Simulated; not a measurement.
Values are calculated unless marked as measured or tabulated.
Species: Am44+. Configuration: [Kr] 4d10 4f5. Code: a radial shooting solver on a logarithmic mesh with Libxc functionals. Model: Dirac Kohn-Sham, LDA (Slater exchange, Perdew-Wang correlation), spin-unpolarised, spherical densities, finite nucleus; open shells are shared between the two j in proportion to 2j + 1; Fermi nuclear charge, rms radius 5.9048 fm.

Unscreened Slater integrals over Kohn-Sham orbitals (cm^-1). Large and small components are both included. Empty in this configuration: 5s1/2.

\begin{tabular}{lr}
integral & value \\ \hline
F0(4f7/2,4f7/2) & 674910 \\
F2(4f7/2,4f7/2) & 361390 \\
F4(4f7/2,4f7/2) & 236860 \\
F6(4f7/2,4f7/2) & 173650 \\
F0(4f7/2,4f5/2) & 679190 \\
F2(4f7/2,4f5/2) & 362930 \\
F4(4f7/2,4f5/2) & 237690 \\
G2(4f7/2,4f5/2) & 358590 \\
G4(4f7/2,4f5/2) & 234970 \\
G6(4f7/2,4f5/2) & 172240 \\
F0(4f7/2,4d5/2) & 640270 \\
F2(4f7/2,4d5/2) & 318210 \\
F4(4f7/2,4d5/2) & 206320 \\
G1(4f7/2,4d5/2) & 321130 \\
G3(4f7/2,4d5/2) & 223040 \\
G5(4f7/2,4d5/2) & 164320 \\
F0(4f7/2,4d3/2) & 650000 \\
F2(4f7/2,4d3/2) & 325010 \\
G3(4f7/2,4d3/2) & 230430 \\
G5(4f7/2,4d3/2) & 169120 \\
F0(4f7/2,5s1/2) & 449300 \\
G3(4f7/2,5s1/2) & 48228 \\
F0(4f5/2,4f5/2) & 683590 \\
F2(4f5/2,4f5/2) & 364620 \\
F4(4f5/2,4f5/2) & 238650 \\
F0(4f5/2,4d5/2) & 643840 \\
F2(4f5/2,4d5/2) & 317990 \\
F4(4f5/2,4d5/2) & 205520 \\
G1(4f5/2,4d5/2) & 317030 \\
G3(4f5/2,4d5/2) & 220290 \\
G5(4f5/2,4d5/2) & 162300 \\
F0(4f5/2,4d3/2) & 653770 \\
F2(4f5/2,4d3/2) & 325010 \\
G1(4f5/2,4d3/2) & 334800 \\
G3(4f5/2,4d3/2) & 230650 \\
F0(4f5/2,5s1/2) & 450550 \\
G3(4f5/2,5s1/2) & 47466 \\
F0(4d5/2,4d5/2) & 621470 \\
F2(4d5/2,4d5/2) & 315930 \\
F4(4d5/2,4d5/2) & 214740 \\
F0(4d5/2,4d3/2) & 629900 \\
F2(4d5/2,4d3/2) & 319140 \\
G2(4d5/2,4d3/2) & 316300 \\
G4(4d5/2,4d3/2) & 215090 \\
F0(4d5/2,5s1/2) & 442710 \\
G2(4d5/2,5s1/2) & 54198 \\
F0(4d3/2,4d3/2) & 638850 \\
F2(4d3/2,4d3/2) & 323250 \\
F0(4d3/2,5s1/2) & 445530 \\
G2(4d3/2,5s1/2) & 51659 \\
F0(5s1/2,5s1/2) & 375130 \\
\end{tabular}

Timing: the calculation behind this took 0.16 s of wall time on one thread (processor not recorded).
